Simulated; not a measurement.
Pa3.125+, configuration [Ar] 3d10 4s1.875 4p6 4d10 4f14 5s2 5p6 5d10 5f2 6s2 6p6 (fractional occupations, a model configuration). All-electron calculation, scalar-relativistic Kohn-Sham, SCAN, spin-unpolarised, spherical densities, finite nucleus; meta-GGA in the generalised Kohn-Sham scheme; Fermi nuclear charge, rms radius 5.6995 fm. Program: a radial shooting solver on a logarithmic mesh with Libxc functionals.

Unscreened Slater integrals over Kohn-Sham orbitals (hartree).

integral      value
F0(5f,5f)   0.62629
F2(5f,5f)   0.30894
F4(5f,5f)   0.19989
F6(5f,5f)   0.14596
F0(5f,6p)   0.54065
F2(5f,6p)   0.25457
G2(5f,6p)   0.18660
G4(5f,6p)   0.13544
F0(5f,6s)   0.60620
G3(5f,6s)   0.20634
F0(5f,5d)   0.75163
F2(5f,5d)   0.34207
F4(5f,5d)   0.21575
G1(5f,5d)   0.39411
G3(5f,5d)   0.24192
G5(5f,5d)   0.17199
F0(6p,6p)   0.49685
F2(6p,6p)   0.27351
F0(6p,6s)   0.53772
G1(6p,6s)   0.34083
F0(6p,5d)   0.60351
F2(6p,5d)   0.20378
G1(6p,5d)  0.061963
G3(6p,5d)  0.058821
F0(6s,6s)   0.59670
F0(6s,5d)   0.70228
G2(6s,5d)   0.12258
F0(5d,5d)   0.99440
F2(5d,5d)   0.52709
F4(5d,5d)   0.35858

Derived for the open shells (J is the average intra-shell exchange parameter used in DFT+U). 5f: F4/F2 = 0.647, F6/F2 = 0.472, J = (286 F2 + 195 F4 + 250 F6)/6435 = 0.02546 hartree.

Run time: the run behind this took 0.12 s of wall time on one thread (processor not recorded).
